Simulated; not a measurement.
Values are calculated unless marked as measured or tabulated.
Species: Cm56+. Configuration: [Kr] 4d3.5 4f0.5 (fractional occupations, a model configuration).

Code: a radial shooting solver on a logarithmic mesh with Libxc functionals. Model: Dirac Kohn-Sham, LDA (Slater exchange, Perdew-Wang correlation), spin-unpolarised, spherical densities, finite nucleus; open shells are shared between the two j in proportion to 2j + 1; Fermi nuclear charge, rms radius 5.8153 fm.

Energy parts (eV):
total: -786513.96
kinetic: 1000712.36
electron-nucleus: -1926181.20
Hartree: 149158.89
exchange-correlation: -10204.01

Orbitals (lengths in bohr, moments of r in powers of bohr; r(90%) holds 90 % of the orbital's charge):
orbital      occ.  eigenvalue (eV)      <r^2>  <1/r>       <r^4>  r(90%)
1s1/2           2        -131351.0  0.0002322  132.3   1.564e-07  0.0238
2s1/2           2        -27428.65   0.003389  33.81  0.00002065  0.0840
2p1/2           2        -26635.55   0.002307  33.83  0.00001161  0.0724
2p3/2           4        -21896.01   0.003462  23.96  0.00002355  0.0867
3s1/2           2        -9203.698    0.02151  12.39   0.0006990   0.202
3p1/2           2        -8844.547    0.01916  12.31   0.0005831   0.193
3p3/2           4        -7710.309    0.02482  9.703   0.0009540   0.218
3d3/2           4        -7151.601    0.01842  9.585   0.0005865   0.194
3d5/2           6        -6924.804    0.01989  9.083   0.0006726   0.201
4s1/2           2        -4263.613    0.08612  5.829     0.01035   0.392
4p1/2           2        -4101.779    0.08358  5.752    0.009937   0.389
4p3/2           4        -3726.987     0.1010  4.845     0.01436   0.426
4d3/2         1.4        -3479.867    0.09321  4.724     0.01271   0.416
4d5/2         2.1        -3404.639    0.09787  4.548     0.01394   0.425
4f5/2    0.214286        -3117.149    0.07813  4.356    0.009410   0.389
4f7/2    0.285714        -3093.196    0.07994  4.290    0.009800   0.393

The highest occupied level is 4f7/2 at -3093.2 eV. The density falls to 0.001 e/bohr^3 at r = 0.80 bohr.

The run behind this took 0.17 s of wall time on one thread (processor not recorded).
